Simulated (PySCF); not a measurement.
**Does the structure fit the spectrum?**

A compound C$_{5}$H$_{9}$ClOSi$_{2}$ gives the data below (simulated from a calculation) and was assigned the structure `[SiH3]CO[Si]1(Cl)C=CC=C1`.

$^{13}$C{$^{1}$H} NMR (computed): δ 165.2 (CH, 2C), 151.0 (CH, 2C), 32.4 (CH2).

$^{1}$H NMR (400 MHz, computed): δ 7.71 (m, 2H), 7.25 (m, 2H), 4.91 (m, 1H), 4.67 (m, 1H), 3.03 (d, 2H), 1.86 (br s, 1H).

Computed data (PySCF 2.14.0 with density-fitted response routines): GFN2-xTB structure, GIAO PBE0/pcSseg-1 shieldings. No solvent, averaged over atoms made equivalent by symmetry, fast rotation or ring inversion, non-relativistic Hamiltonian, a single conformation.

Chemical shifts δ = σref − σ; $^{1}$H (31.72 ppm), $^{13}$C (186.93 ppm) vs TMS, all at this level.

(1) Compare with the shifts computed for the proposed structure, pairing carbons in order of shift.

(2) Which isomer fits?

Answers

(1) Atoms are numbered as in `[SiH3:1][CH2:2][O:3][Si:4]1([Cl:5])[CH:6]=[CH:7][CH:8]=[CH:9]1`. Each H is labelled by its parent atom.

| atom | computed for proposal | given list | difference |
| --- | --- | --- | --- |
| C7 | 155.6 | 165.2 | -9.6 |
| C8 | 155.6 | 165.2 | -9.6 |
| C6 | 131.7 | 151.0 | -19.3 |
| C9 | 131.7 | 151.0 | -19.3 |
| C2 | 53.1 | 32.4 | +20.7 |

The rms difference is 16.5 ppm and the largest +20.7 ppm at C2 (sp3 CH2 bonded to O and Si). The proposal doesn't fit.

(2) SMILES O[Si@H]1C=C[Si@@H](CCl)C=C1.

Carbon types of the structure: 4 × CH, 1 × CH2, leaving 3 H on heteroatoms. δC 165.2, 151.0: alkene CH. δH 7.71, 7.25: hydrogen on an alkene CH; a vinylic proton, deshielded by the sp2 carbon and the C=C anisotropy. δH 3.03: hydrogen on an sp3 CH2 bonded to Cl and Si; its carbon carries Cl, hence the downfield position. δH 1.86: hydrogen on an oxygen bonded to Si; labile proton, position sensitive to the medium.

Other isomers checked: [SiH3][C@H](Cl)[SiH2]c1ccco1 (rms 19.4 ppm); [SiH3]OC1=C(Cl)C=C[SiH2]C1 (rms 23.7 ppm).

This is the structure that produced the data.

Exchangeable OH/NH protons stand at their gas-phase positions; hydrogen bonding in a real sample shifts them, mostly to higher δ. Carbons that carry Cl, above all several Cl atoms, come out too deshielded, partly because spin–orbit coupling is missing. Shifts are as computed. Against solution values, carbons near 30 ppm lie about +3 ppm off and those near 130 ppm about +5 ppm; carbons on Cl a further +6 ppm. Of 1211 compounds with measured shifts, 218 miss one by over three times the rms of a fit or turn the order of signals round; such compounds aren't used in these exercises. Multiplicities follow the n + 1 count of equivalent neighbours, as no J values were calculated; m marks all less simple cases, F and P coupling included.

Timing: 4 timed runs behind this (PBE0/pcSseg-1 NMR shielding; inputs of 18 atoms) took 77 s to 2.2 min of wall time each, on one thread of various Arm Neoverse and Intel Xeon processors. The hosts were shared with other jobs, which can slow a run.
